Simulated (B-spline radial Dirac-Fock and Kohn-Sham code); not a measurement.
Run log: Db⁵⁺

ΔSCF core binding energies without Breit or QED terms, calculated with a B-spline atomic structure program. Keys: rel is the Hamiltonian (dirac, or spin-free x2c and nr, where L3 and M5 stand for the whole 2p and 3d shells), method is hf or an exchange,correlation pair (spin-unpolarised, also for the hole states), nuc the nuclear model, radius_factor scales its radius, rmax is the box in bohr, h the logarithmic mesh step, order the B-spline order, points the quadrature points per cell, c_factor scales the speed of light, and damp, ndamp, maxit and tol steer the iteration. The run stops when the commutator error falls below 10·tol·max(1, Z/10), or the numerical noise floor, and the energy has settled to about 1e-8 Ha; the virial ratio is −V/T.

Input (task.json):

```json
{"items": [{"Z": 105, "q": 5, "cfg": [[1, 0, 2], [2, 0, 2], [2, 1, 6], [3, 0, 2], [3, 1, 6], [3, 2, 10], [4, 0, 2], [4, 1, 6], [4, 2, 10], [4, 3, 14], [5, 0, 2], [5, 1, 6], [5, 2, 10], [5, 3, 14], [6, 0, 2], [6, 1, 6]], "A": 268, "rrms": 5.9599, "do": "settings", "holes": ["K", "L3", "M5"],
  "settings": [{"rel": "dirac", "method": "hf", "nuc": "fermi", "radius_factor": 1.0, "rmax": 45.0, "h": 0.3, "order": 8, "points": 10, "c_factor": 5.0, "maxit": 60, "damp": 0.5, "ndamp": 3, "tol": 1e-08}]}]}
```

Command: `python xray2_run.py task.json out`

Ground-state iterations:

```
iter   energy (Ha)        error
   1   -35215.02069631  5.16e+00
   2   -35231.03617947  1.22e+00
   3   -35249.00216699  2.54e-01
   4   -35249.63771067  8.90e-02
   5   -35249.68035515  1.98e-02
   6   -35249.68420809  9.65e-03
   7   -35249.68528010  1.24e-03
   8   -35249.68529401  3.88e-04
   9   -35249.68529569  1.62e-05
  10   -35249.68529570  4.33e-07
```

The ground state converged in 10 iterations, with total energy -35249.68530 Ha, virial ratio 1.99270 and highest orbital energy -90.21 eV. ΔSCF binding energies: K (1s) 133718.8 eV, L3 (2p3/2) 23201.2 eV, M5 (3d5/2) 5382.1 eV.
